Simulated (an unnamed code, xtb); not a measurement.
**Two isomers of C5H5NSi**

We compare X, `N#CC1=CC=C[SiH2]1`, a singlet, with Y, `N#C[SiH]1C=CC=C1`, a singlet. Both are isolated molecules in the gas phase, relaxed with PBE0-D3(BJ)/def2-SVP.

X (Å):

```xyz
12

C    -1.6121    1.5434   -0.2079
C    -0.3010    1.0127   -0.2004
C     0.1070   -0.0461   -0.9490
C     1.5124   -0.4553   -0.8068
C     2.2775    0.2528    0.0530
N    -2.6765    2.0094   -0.1843
Si    1.1970    1.5870    0.8005
H    -0.5618   -0.5814   -1.6302
H     1.8856   -1.3034   -1.3904
H     3.3308    0.0212    0.2226
H     1.6156    2.9786    0.4656
H     0.9908    1.4604    2.2720
```

Y (Å):

```yaml
atoms:
  - { symbol: C, position_ang: [-1.7381, 1.2727, -0.4894] }
  - { symbol: C, position_ang: [0.5599, -0.5277, 0.5239] }
  - { symbol: C, position_ang: [1.7118, 0.0682, 0.8950] }
  - { symbol: C, position_ang: [2.1164, 1.2872, 0.1521] }
  - { symbol: C, position_ang: [1.3014, 1.7066, -0.8377] }
  - { symbol: N, position_ang: [-2.7578, 1.7648, -0.2374] }
  - { symbol: Si, position_ang: [-0.1049, 0.4809, -0.8991] }
  - { symbol: H, position_ang: [-0.2966, -0.2402, -2.1870] }
  - { symbol: H, position_ang: [0.1690, -1.4240, 1.0077] }
  - { symbol: H, position_ang: [2.3451, -0.3022, 1.7086] }
  - { symbol: H, position_ang: [3.0438, 1.8023, 0.4259] }
  - { symbol: H, position_ang: [1.5023, 2.5935, -1.4403] }
```

Quicker runs give these differences E(Y) − E(X): GFN2-xTB +0.761 eV; HF/STO-3G −0.437 eV (at GFN2-xTB geometries); r2SCAN-D4/def2-SVP −0.118 eV (at GFN2-xTB geometries).

Question: Which of the two would you expect CCSD(T)/def2-SVP + ΔMP2/def2-TZVPP electronic energies to favour?

Answer: Structure Y; the calculation gives E(Y) − E(X) = −0.350 eV.

Level by level:

```json
{"level": "GFN2-xTB", "geometry": "GFN2-xTB", "E(Y) − E(X) (eV)": "+0.761", "departure from the last row (eV)": "+1.111", "job, with rough time for the two": "optimisation"}
{"level": "HF/STO-3G", "geometry": "GFN2-xTB", "E(Y) − E(X) (eV)": "−0.437", "departure from the last row (eV)": "−0.087", "job, with rough time for the two": "single point, 0.44 s"}
{"level": "r2SCAN-D4/def2-SVP", "geometry": "GFN2-xTB", "E(Y) − E(X) (eV)": "−0.118", "departure from the last row (eV)": "+0.232", "job, with rough time for the two": "single point, 5.1 s"}
{"level": "PBE0-D3(BJ)/def2-SVP", "geometry": "PBE0-D3(BJ)/def2-SVP", "E(Y) − E(X) (eV)": "−0.127", "departure from the last row (eV)": "+0.222", "job, with rough time for the two": "optimisation, 41 s"}
{"level": "HF/def2-SVP", "geometry": "PBE0-D3(BJ)/def2-SVP", "E(Y) − E(X) (eV)": "−0.296", "departure from the last row (eV)": "+0.054", "job, with rough time for the two": "part of the CCSD(T) run"}
{"level": "MP2/def2-SVP", "geometry": "PBE0-D3(BJ)/def2-SVP", "E(Y) − E(X) (eV)": "−0.205", "departure from the last row (eV)": "+0.145", "job, with rough time for the two": "part of the CCSD(T) run"}
{"level": "CCSD(T)/def2-SVP", "geometry": "PBE0-D3(BJ)/def2-SVP", "E(Y) − E(X) (eV)": "−0.217", "departure from the last row (eV)": "+0.133", "job, with rough time for the two": "single point"}
{"level": "CCSD(T)/def2-SVP + ΔMP2/def2-TZVPP", "geometry": "PBE0-D3(BJ)/def2-SVP", "E(Y) − E(X) (eV)": "−0.350", "departure from the last row (eV)": "", "job, with rough time for the two": "single point, 70 s"}
```

As drawn, Y has 1 C–Si, 1 C–H in place of 1 C–C, 1 Si–H.

GFN2-xTB puts the two in the other order. The largest departure from CCSD(T)/def2-SVP + ΔMP2/def2-TZVPP is that of GFN2-xTB, 1.111 eV. The last row adds to CCSD(T) the change of the MP2 difference between the two basis sets, here −0.133 eV, a large step that makes the value less sure.

With thermal terms from frequencies at re-optimised GFN2-xTB minima (ideal gas, soft modes damped towards free rotors, one conformer each, 298.15 K, 1 atm): the zero-point term adds +0.056 eV; ΔH is −0.290 and ΔG −0.309 eV.

The correlated steps freeze 11 core orbitals. Programs: unnamed code, xtb 6.7.1; the last row on 2 threads of Arm Neoverse V2 on a shared host.
